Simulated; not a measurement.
## Molecular dynamics of C3H8BClFN

Input file:

```yaml
crystal:
  periodic: [false, false, false]
  atoms:
    - { symbol: C, position_ang: [-0.547659, -1.795349, -0.298452] }
    - { symbol: "N", position_ang: [0.743858, -1.030794, -0.399488] }
    - { symbol: C, position_ang: [0.466543, 0.353663, -0.962639] }
    - { symbol: F, position_ang: [-0.147338, 0.289417, -2.230718] }
    - { symbol: B, position_ang: [-0.388507, 1.201393, 0.104928] }
    - { symbol: C, position_ang: [0.031679, 1.17835, 1.608606] }
    - { symbol: Cl, position_ang: [0.908918, 2.751514, 1.06724] }
    - { symbol: H, position_ang: [-0.324175, -2.833444, -0.010792] }
    - { symbol: H, position_ang: [-1.134048, -1.806083, -1.23585] }
    - { symbol: H, position_ang: [-1.169026, -1.342231, 0.489924] }
    - { symbol: H, position_ang: [1.288632, -1.52536, -1.159763] }
    - { symbol: H, position_ang: [1.480798, 0.813303, -1.082585] }
    - { symbol: H, position_ang: [-1.363322, 1.769645, -0.209258] }
    - { symbol: H, position_ang: [-0.672396, 1.456563, 2.406941] }
    - { symbol: H, position_ang: [0.804241, 0.468512, 1.941406] }
basis:
  gaussian: { orbitals: STO-3G }
hamiltonian:
  xc: pbe0
  dispersion: d4
md:
  timestep: 0.5
  n_steps: 313
  ensemble: nvt_nose_hoover
  temperature: 1000.0
  initial_velocities: maxwell_boltzmann
  seed: 712256
  nose_hoover: { tau: 50.0, chain_length: 5 }
```

Command:

```bash
$ dft run input.yaml --threads 1 --pin off --max-ram 2048MiB --backend cpu --events-out ev --progress --plain --runs-dir out
```

It starts from a relaxed structure.

Output, in part (step lines, the closing report, with atoms numbered from 0):

```
md step     0: t =     0.00 fs  T =  1000.0 K  F+E_penalty+E_count = -20392.90131242 eV  E_kin = 1.680380 eV  conserved = -20391.22093244 eV  (21 SCF iters)
[... lines left out ...]
Total energy: -20391.43367667 eV, -749.3713658074 hartree
Atom 0 at    -0.694168    -2.005128    -0.461137 Å, force     1.420319     1.054283    -1.734330 eV/Å
Atom 1 at     0.601032    -1.186708    -0.413165 Å, force     0.132958     0.741763     0.233275 eV/Å
Atom 2 at     0.573771     0.299715    -0.969128 Å, force    -4.415182    -2.912743     1.484638 eV/Å
Atom 3 at    -0.111863     0.441427    -2.210595 Å, force     1.240845    -0.085506     0.810864 eV/Å
Atom 4 at    -0.302684     0.917551     0.261094 Å, force    -1.612459     1.653064    -2.671644 eV/Å
Atom 5 at     0.192555     1.225880     1.638890 Å, force     2.860539     1.973565     2.521607 eV/Å
Atom 6 at     0.863307     2.911937     1.059119 Å, force     0.080205     0.082342    -0.927289 eV/Å
Atom 7 at    -0.903602    -2.584809     0.466589 Å, force     0.591870     0.010457    -0.358581 eV/Å
Atom 8 at    -0.588310    -2.682295    -1.389900 Å, force    -1.224337     0.919736     1.572882 eV/Å
Atom 9 at    -1.462923    -1.201518    -0.511311 Å, force    -0.338819    -0.960792    -0.617419 eV/Å
Atom 10 at     1.370691    -1.679210    -0.938526 Å, force    -0.387473    -0.197155     0.071951 eV/Å
Atom 11 at     1.621677     0.479501    -0.961038 Å, force     2.010075     1.098693    -0.466913 eV/Å
Atom 12 at    -1.397974     1.415373     0.069662 Å, force     0.856978    -1.121433    -0.250333 eV/Å
Atom 13 at    -0.318071     1.716443     2.478559 Å, force    -1.191326    -1.398065     0.103171 eV/Å
Atom 14 at     1.140091     0.817212     2.002577 Å, force    -0.024193    -0.858210     0.228120 eV/Å
Dipole moment:     0.016548    -0.447780     0.117248 e Å
```

The steps, from the saved trajectory:

| time (fs) | T (K) | potential energy less start (eV) | conserved less start (meV/atom) |
| --- | --- | --- | --- |
| 0 | 1000 | 0.000 | 0.00 |
| 5 | 413 | 0.993 | 0.34 |
| 10 | 583 | 0.713 | 0.14 |
| 15 | 555 | 0.785 | 0.30 |
| 20 | 551 | 0.820 | 0.19 |
| 25 | 468 | 0.993 | 0.34 |
| 30 | 729 | 0.609 | 0.16 |
| 35 | 388 | 1.237 | 0.39 |
| 40 | 794 | 0.613 | 0.13 |
| 45 | 524 | 1.150 | 0.40 |
| 50 | 626 | 1.038 | 0.26 |
| 55 | 738 | 0.928 | 0.41 |
| 60 | 591 | 1.238 | 0.25 |
| 65 | 459 | 1.498 | 0.52 |
| 70 | 1022 | 0.609 | 0.18 |
| 75 | 533 | 1.486 | 0.60 |
| 80 | 832 | 1.018 | 0.24 |
| 85 | 702 | 1.292 | 0.63 |
| 90 | 641 | 1.436 | 0.50 |
| 95 | 697 | 1.392 | 0.76 |
| 100 | 853 | 1.188 | 0.53 |
| 105 | 695 | 1.508 | 0.81 |
| 110 | 993 | 1.070 | 0.51 |
| 115 | 598 | 1.792 | 0.84 |
| 120 | 858 | 1.408 | 0.56 |
| 125 | 1010 | 1.224 | 0.78 |
| 130 | 783 | 1.676 | 0.73 |
| 135 | 783 | 1.727 | 0.95 |
| 140 | 877 | 1.640 | 0.82 |
| 145 | 572 | 2.198 | 1.07 |
| 150 | 956 | 1.616 | 0.87 |
| 155 | 745 | 2.024 | 1.05 |

All steps were run. The conserved energy stayed within 1.2 meV per atom of its start (net change 0.57 meV per atom), so the integration is sound. The mean temperature of the second half is 17 % below the set value. A run of 0.16 ps of so small a system gives no equilibrium averages. Limits of this set-up: minimal basis.

No bond is clearly made or broken; grazing contacts change: B5–Cl7 2.24 → 2.44 Å. Pairs count as bonded within 1.25 times the sum of covalent radii (0.12 Å more for H–H).

Last frame:

```xyz
15
Properties=species:S:1:pos:R:3
C -0.694 -2.005 -0.461
N 0.601 -1.187 -0.413
C 0.574 0.300 -0.969
F -0.112 0.441 -2.211
B -0.303 0.918 0.261
C 0.193 1.226 1.639
Cl 0.863 2.912 1.059
H -0.904 -2.585 0.467
H -0.588 -2.682 -1.390
H -1.463 -1.202 -0.511
H 1.371 -1.679 -0.939
H 1.622 0.479 -0.961
H -1.398 1.415 0.070
H -0.318 1.716 2.479
H 1.140 0.817 2.003
```

The run took 18 min on 1 thread of Arm Neoverse V2, on a shared host, peak memory 0.13 GiB.
